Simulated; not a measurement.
The numbers below are computed, except where a source is named.
All-electron atom: the uranium ion U4+ in [Rn] 5f2.

Code: a radial shooting solver on a logarithmic mesh with Libxc functionals. Model: scalar-relativistic Kohn-Sham, LDA (Slater exchange, Perdew-Wang correlation), spin-polarised, spherical densities, finite nucleus; open shells are filled with parallel spins first (spin-orbit coupling, left out, can overturn this in heavy ions); Fermi nuclear charge, rms radius 5.8571 fm.

Energy parts (Ry):
| part | energy |
|---|---|
| total | -55889.8740 |
| kinetic | 65615.4225 |
| electron-nucleus | -141157.5288 |
| Hartree | 20565.4452 |
| exchange-correlation | -913.2128 |

Orbitals (lengths in bohr, moments of r in powers of bohr):
orbital  occ.  eigenvalue (Ry)   <1/r>
1s up       1        -8516.495   122.4
1s down     1        -8516.495   122.4
2s up       1        -1595.033   28.87
2s down     1        -1595.032   28.87
2p up       3        -1327.272   24.15
2p down     3        -1327.271   24.15
3s up       1        -404.8926   10.65
3s down     1        -404.8785   10.65
3p up       3        -330.5178   9.315
3p down     3        -330.5033   9.316
3d up       5        -265.6203   8.646
3d down     5        -265.6087   8.646
4s up       1        -105.2461   4.649
4s down     1        -105.2354   4.649
4p up       3        -80.92738   4.091
4p down     3        -80.91754   4.091
4d up       5        -56.35893   3.696
4d down     5        -56.34820   3.696
4f up       7        -30.30235   3.353
4f down     7        -30.28718   3.353
5s up       1        -25.65054   2.099
5s down     1        -25.60038   2.102
5p up       3        -18.10140   1.812
5p down     3        -18.03700   1.814
5d up       5        -10.13573   1.503
5d down     5        -10.05661   1.506
5f up       2         -2.98137  0.9882
5f down     0         -2.89905  0.9838
6s up       1         -6.24451  0.9169
6s down     1         -6.16328  0.9138
6p up       3         -4.32159  0.7506
6p down     3         -4.25746  0.7458

The highest occupied level is 5f up at -40.564 eV. The density falls to 0.001 e/bohr^3 at r = 3.43 bohr. The spin density at the nucleus is -6.12 e/bohr^3 (1s 0.02, 2s -0.76, 3s -3.56, 4s 2.74, 5s -17.23, 6s 12.67). For comparison, the ionisation energy in NIST's Atomic Spectra Database is 46 eV (theoretical). In exact Kohn-Sham theory the highest level is minus the ionisation energy, but local and semilocal functionals leave it too shallow, through self-interaction and a potential that decays too fast; potentials with the right tail come closer. Spin moment in Bohr magnetons: 2. Summed over all electrons, <r^2> = 47.37 bohr^2, which gives a Langevin (diamagnetic) susceptibility term of -37.5 x 10^-6 cm^3/mol. The electron density at the nucleus is 6.736e+06 e/bohr^3 (large components only).

Time and hardware: the calculation behind this took 0.41 s of wall time on one thread (processor not recorded).
